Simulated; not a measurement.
Values are calculated unless marked as measured or tabulated.
The mean radii <r> (bohr) of the occupied orbitals of an atom or ion are listed with their occupations. Level of theory: scalar-relativistic Kohn-Sham, BLYP, spin-polarised, spherical densities, point nucleus (a radial shooting solver on a logarithmic mesh with Libxc functionals).

| orbital | occ. | <r> |
|---|---|---|
| 1s up | 1 | 0.01044 |
| 1s down | 1 | 0.01044 |
| 2s up | 1 | 0.04387 |
| 2s down | 1 | 0.04387 |
| 2p up | 3 | 0.04359 |
| 2p down | 3 | 0.04359 |
| 3s up | 1 | 0.1142 |
| 3s down | 1 | 0.1142 |
| 3p up | 3 | 0.1231 |
| 3p down | 3 | 0.1231 |
| 3d up | 5 | 0.1133 |
| 3d down | 5 | 0.1133 |
| 4s up | 1 | 0.2439 |
| 4s down | 1 | 0.2439 |
| 4p up | 3 | 0.2717 |
| 4p down | 3 | 0.2716 |
| 4d up | 5 | 0.2803 |
| 4d down | 5 | 0.2802 |
| 4f up | 7 | 0.2670 |
| 4f down | 7 | 0.2669 |
| 5s up | 1 | 0.4820 |
| 5s down | 1 | 0.4810 |
| 5p up | 3 | 0.5504 |
| 5p down | 3 | 0.5497 |
| 5d up | 5 | 0.6130 |
| 5d down | 5 | 0.6129 |
| 6s up | 1 | 0.9188 |
| 6s down | 1 | 0.9232 |
| 5f up | 6 | 0.6992 |
| 6p up | 3 | 1.067 |
| 6p down | 3 | 1.071 |
| 7s up | 1 | 1.606 |

Name the element and its charge. Open shells, if any, are filled with parallel spins first.

Answer. Z = 108, hassium, charge +15: Hs15+ in [Rn] 5f6 7s1. The 1s radius gives Z: for a bare nucleus <r> = (2 gamma + 1)/(2Z) with gamma = sqrt(1 - (Z/c)^2), 0.01033 bohr for Z = 108, and screening makes it slightly larger (0.01044 here). The occupations add up to 93, and the charge is Z minus that.

The run behind this took 0.48 s of wall time on one thread (processor not recorded).
